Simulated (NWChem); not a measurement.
```json
[
 {"": "A", "SMILES": "[SiH3][Ge][SH]", "formula": "GeSiH4S, singlet", "geometry optimised at": "PBE-D3(BJ)/def2-SVP"},
 {"": "B", "SMILES": "[NH2][Ga]([NH2])[Cl]", "formula": "GaN2H4Cl", "geometry optimised at": "B3LYP/6-31G* (spherical d)"},
 {"": "C", "SMILES": "F[Si@@H]([SiH2]O)O", "formula": "Si2H5O2F", "geometry optimised at": "PBE0/def2-SVP"},
 {"": "D", "SMILES": "C1CCCCC1", "formula": "C6H12", "geometry optimised at": "B3LYP/6-31G* (spherical d)"}
]
```

Problem. Rank by dipole moment, lowest first, as NWChem gives it at r2SCAN/def2-SVP. Flexible species stand in one conformer each, which need not be the lowest.

Solution. D (0.00 D), A (1.38 D), C (1.66 D), B (3.37 D)
